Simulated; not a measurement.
Reactions of C₂H₇GaO, SMILES `OC[CH2][GaH2]`.

Isolated molecules relaxed with PBE0-D4/def2-TZVP; ΔE leaves out vibrations. CCSD(T)/CBS is the MP2 limit (def2-TZVPP, def2-QZVPP) plus CCSD(T) − MP2 in def2-TZVPP, frozen cores. This one scheme is used for every species. DFT in def2-TZVPP. B3LYP here is the variant with VWN-RPA as its local correlation; programs differ in this. For Ga outer-core shells are correlated without core-valence functions, which leaves a few kJ/mol of doubt a bond. Scalar relativity is left out up to krypton. One conformer a species, not always the lowest. Close contacts that the SMILES don't draw, and that count in the energies: Ga···O 2.21 Å in `OC[CH2][GaH2]`.

| reaction | ωB97M-V (kJ/mol) | MP2/CBS(def2) (kJ/mol) | B3LYP-D4 (kJ/mol) | CCSD(T)/CBS(def2) (kJ/mol) |
| --- | --- | --- | --- | --- |
| `OC[CH2][GaH2]` + CH₃NH₂ → `CNCO` + `[CH3][GaH2]` | 23 | 27 | 18 | 26 |
| `OC[CH2][GaH2]` + `[CH3][GaH][F]` → `[F][GaH][GaH2]` + `CCCO` | 13 | 26 | 1 | 17 |
| `OC[CH2][GaH2]` + `[SiH3][SiH3]` → `[SiH3][SiH2][GaH2]` + `CCO` | -9 | -4 | -20 | -10 |
| `OC[CH2][GaH2]` + `C[S][ZnH]` → `[ZnH][S][GaH2]` + `CCCO` | -125 | -129 | -128 | -129 |
| `OC[CH2][GaH2]` + `BO` → `BOCCO` + `[GaH3]` | 95 | 113 | 87 | 103 |

Largest T1 diagnostic: 0.015, for `[ZnH][S][GaH2]`.

Wall-clock times of runs on species here (4 to 12 atoms): PBE0-D4/def2-TZVPP single point (15 runs), 0.65 to 4.9 s each; PBE0-D4/def2-TZVP vibrational analysis (14 runs), 13 s to 3.1 min each. They ran on 2 to 4 threads of various Arm Neoverse and Intel Xeon processors (where recorded). Some hosts were shared with other jobs. The program was a development build.
